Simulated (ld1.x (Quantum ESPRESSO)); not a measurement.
# Building the TM semilocal potential for U (Z = 92) (BLYP, scalar-relativistic).

U (Z = 92), norm-conserving Troullier–Martins (semilocal form), made with ld1.x (Quantum ESPRESSO) 7.5 (BLYP, scalar-relativistic). Core [Xe] 4f14 5d10, reference 5f3 6s2 6p6 6d1 7s1 7p0 (charge +1). Waves: 6s (bound): rc 1.75 bohr; 6p (bound): rc 2.08 bohr; 6d (bound): rc 4.05 bohr; 5f (bound): rc 1.20 bohr. Local part: the f channel. Core correction: Bessel-smoothed model core, default radius (core density twice the valence density).

Occupied shells without a wave of their own: 7s. They enter only through the test configuration that unscreens the potential, and ld1.x also counts them in the model core charge.

- Cutoffs needed: 120 Ry and 160 Ry (the cutoffs (Ry, on a coarse ladder) from which the occupation-weighted sum of valence levels, in a spherical-Bessel basis at the reference potential, stays within 10 and 1 mRy of its value at 400 Ry)
- Ghost test: no extra level below or beside the all-electron valence levels (s, p, d, f tested); the semilocal form is local in each channel, so this says nothing of the separable form that plane-wave codes build from it (spherical-Bessel basis up to 400 Ry, 20 bohr box)
- Configuration tests: 1 of 7 tests not solved or not reliable; not counted: 5f3 6s2 6p6 6d1 7s0 7p2 (solver errors, printed error -20.7 eV)

ld1.x takes every shell without a wave as core, so the model core holds the 7s electrons as well and exchange and correlation see them twice. This cancels in the reference configuration, but the file is broken for other ones, and its errors say nothing about a proper core correction.

Cost: the run behind this took 2 s on one thread (processor not recorded).
